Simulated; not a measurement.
Species: Te. Configuration: [Kr] 4d10 5s2 5p4.

All-electron calculation, scalar-relativistic Kohn-Sham, RPBE, spin-unpolarised, spherical densities, point nucleus. Program: a radial shooting solver on a logarithmic mesh with Libxc functionals.

Energy parts (eV):
total: -184896.483
kinetic: 193731.224
electron-nucleus: -447263.509
Hartree: 73421.200
exchange-correlation: -4785.397

Orbitals (lengths in bohr, moments of r in powers of bohr):
| orbital | occ. | eigenvalue (eV) | <1/r> |
|---|---|---|---|
| 1s | 2 | -31630.95 | 55.58 |
| 2s | 2 | -4850.631 | 12.72 |
| 2p | 6 | -4353.751 | 12.18 |
| 3s | 2 | -965.3571 | 4.546 |
| 3p | 6 | -803.8848 | 4.323 |
| 3d | 10 | -560.0042 | 4.088 |
| 4s | 2 | -164.4365 | 1.821 |
| 4p | 6 | -114.4357 | 1.663 |
| 4d | 10 | -41.6472 | 1.368 |
| 5s | 2 | -15.0459 | 0.6216 |
| 5p | 4 | -5.9151 | 0.4819 |

The highest occupied level is 5p at -5.915 eV. Summed over all electrons, <r^2> = 62.32 bohr^2, which gives a Langevin (diamagnetic) susceptibility term of -49.4 x 10^-6 cm^3/mol.

The run behind this took 0.13 s of wall time on one thread (processor not recorded).
